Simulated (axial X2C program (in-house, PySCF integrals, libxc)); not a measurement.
# AlAt: cheaper levels and CCSD(T), 2c

Computed with an axial X2C code built on PySCF integrals. Two-component (2c) means X2C with spin–orbit coupling and atomic mean-field two-electron Coulomb and Gaunt terms. Basis: At dyall-cv3z [12s14p10d5f1g], Al dyall-v3z [8s8p2d1f] (cores contracted in-house); Gaussian nuclei, density fitting, unrestricted open shells. Masses: At 209.987 u, Al 26.982 u.

State: Ω = 0 (closed shell); fragments At + Al.

```
  level  Re (Å)  ωe (cm⁻¹)  De (eV)
   PBE0   2.668      275.7     2.89
     HF   2.693      268.8     1.78
    MP2   2.661      284.8     2.84
   CCSD   2.667      281.6     2.64
r2SCAN0   2.658      280.0     2.92
```

Correlated methods: 10 electrons correlated (number of frozen shells: At 5 s, 4 p, 3 d, 1 f; Al 2 s, 1 p), 204 virtual spin orbitals or spinors in MP2, 90 natural virtuals in coupled cluster.

CCSD(T), same Hamiltonian and basis:

Re = 2.666 Å, ωe = 282.3 cm⁻¹, De = 2.75 eV; T1 = 0.015 (Lee–Taylor normalisation).

Task: Give the differences from CCSD(T) in the columns below.

Result: 

| level | ΔRe (Å) | Δωe (cm⁻¹) | ΔDe (eV) |
| --- | --- | --- | --- |
| PBE0 | 0.002 | -6.6 | 0.14 |
| HF | 0.027 | -13.5 | -0.97 |
| MP2 | -0.005 | 2.5 | 0.09 |
| CCSD | 0.001 | -0.7 | -0.11 |
| r2SCAN0 | -0.008 | -2.3 | 0.17 |

One determinant describes the state; a PBE0 search over occupations chose it and may have missed a lower one. Closed shells are restricted here (equal orbitals for both partners); the stretched side of such a curve lies too high. De is counted from the lowest determinant-based energies of the atoms at the same level, without counterpoise correction. Coupled cluster ran in a truncated set of natural virtual spinors; the MP2 energy of the rest was added. (T) has no such correction and the atoms are truncated less, which lowers De at CCSD(T) by a hundredth of an eV or more. The 2c atoms are single determinants rather than J levels; their spin–orbit lowering is only partly caught, and De is too large by that part. This holds for PBE0, r2SCAN0. The functionals have no current-density term, which raises determinants with orbital currents, atoms included. With the outer-core shells frozen, correlated bond lengths of heavy atoms tend to come out a few hundredths of an ångström too long.

Cost: 5 timed runs behind this (inputs of 2 atoms) took 3.2 to 20 s of wall time each (median 4.5 s), on one thread of Arm Neoverse V2. The hosts were shared, so the times are rough.
